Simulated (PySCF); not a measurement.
Molecule: `[Se]1[Se][Se][Se][Se][Se][Se][Se]1`, Se8.

Bonds (- single, = double, # triple, : aromatic): Se1-Se2 2.332 Å, Se2-Se3 2.330 Å, Se3-Se4 2.328 Å, Se4-Se5 2.332 Å, Se5-Se6 2.332 Å, Se6-Se7 2.332 Å, Se7-Se8 2.332 Å, Se8-Se1 2.330 Å.

Geometry PBE0-D3(BJ)/def2-SVP throughout; GIAO in PySCF, gas phase, one conformer, non-relativistic; equivalent atoms averaged; basis pcSseg-1.

Task: How do the shifts δ (against Me2Se at the same level) depend on the functional? (ppm; last column core-seconds on shared hosts with different chips, so compare them loosely)

Result: 
```tsv
functional	kind	Se1/Se2/Se3/Se4/Se5/Se6/Se7/Se8	core-s
HF	Hartree–Fock	581.6	310
PBE	GGA	561.8	150
BLYP	GGA	602.7	210
KT3	GGA	495.6	170
B97-D	GGA	641.0	180
PBE0	global hybrid	613.3	210
mPW1PW91	global hybrid	627.3	170
CAM-B3LYP	range-separated hybrid	685.0	320
LC-wPBE	range-separated hybrid	645.6	530
```

Task: What range do the values span?

Result: Se1/Se2/Se3/Se4/Se5/Se6/Se7/Se8 (selenium bonded to 2 Se, in a 8-membered ring): from 495.6 ppm with KT3 to 685.0 ppm with CAM-B3LYP. 

Relativistic effects, spin–orbit coupling among them, are left out; they matter for Se and for the light atoms bonded to it.

Hardware for the timed runs behind this: one thread of Intel Xeon Platinum 8259CL or Intel Xeon Platinum 8488C (where recorded). Some machines were shared with other jobs.
